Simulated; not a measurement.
Reactions of `[GeH3][C]#[C][GeH3]`.

Calculated with an electronic-structure code (gas phase, PBE0-D4/def2-TZVP geometries, no zero-point term in ΔE). CBS: MP2 limit from def2 TZ/QZ plus the TZ coupled-cluster correction, frozen cores. Functionals use def2-TZVPP. def2 core potentials past Kr. For Ge, I, In outer-core shells are correlated without core-valence functions, which leaves a few kJ/mol of doubt a bond. Scalar relativity is left out up to krypton. Each species was taken in one conformer, which may not be the lowest. Close contacts that the SMILES don't draw, and that count in the energies: O···B 1.81 Å in `BC(O)(F)Cl`; Cl···B 2.11 Å in `B[C](F)(Cl)[GeH3]`.

```csv
reaction,CCSD(T)/CBS(def2) (kcal/mol)
`[GeH3][C]#[C][GeH3]` + `BC(O)(F)Cl` → `B[C](F)(Cl)[GeH3]` + `OC#[C][GeH3]`,?
`[GeH3][C]#[C][GeH3]` + `CO[SiH](O)F` → `CO[SiH](F)[O][GeH3]` + `C#[C][GeH3]`,-5.0
`[GeH3][C]#[C][GeH3]` + HI → `[GeH3][I]` + `C#[C][GeH3]`,-15.4
`[GeH3][C]#[C][GeH3]` + `C=C(F)F` → `FC(F)=[CH][GeH3]` + `C#[C][GeH3]`,6.0
`[GeH3][C]#[C][GeH3]` + `[F][InH][Cl]` → `[Cl][InH][GeH3]` + `FC#[C][GeH3]`,?
`[GeH3][C]#[C][GeH3]` + `NB(O)F` → `NB(F)[O][GeH3]` + `C#[C][GeH3]`,-4.0
```

(1) Fill in the missing values. (An estimate is asked.)

Largest T1 diagnostic: 0.015, for `[F][InH][Cl]`.

## Answers

(1) The calculation gave: `[GeH3][C]#[C][GeH3]` + `BC(O)(F)Cl` → `B[C](F)(Cl)[GeH3]` + `OC#[C][GeH3]`: +14.6 kcal/mol; `[GeH3][C]#[C][GeH3]` + `[F][InH][Cl]` → `[Cl][InH][GeH3]` + `FC#[C][GeH3]`: +38.6 kcal/mol.

Wall-clock times of runs on species here (2 to 13 atoms): PBE0-D4/def2-TZVPP single point (16 runs), 0.35 to 4.7 s each on 2 to 4 threads, plus one NVIDIA H100 GPU for one of the runs; PBE0-D4/def2-TZVP vibrational analysis (13 runs), 3.6 s to 2.6 min each on 2 to 4 threads, plus one NVIDIA H100 GPU for one of the runs. They ran on various AMD EPYC, Arm Neoverse and Intel Xeon processors (where recorded). Some hosts and some GPUs were shared with other jobs. The program was a development build.
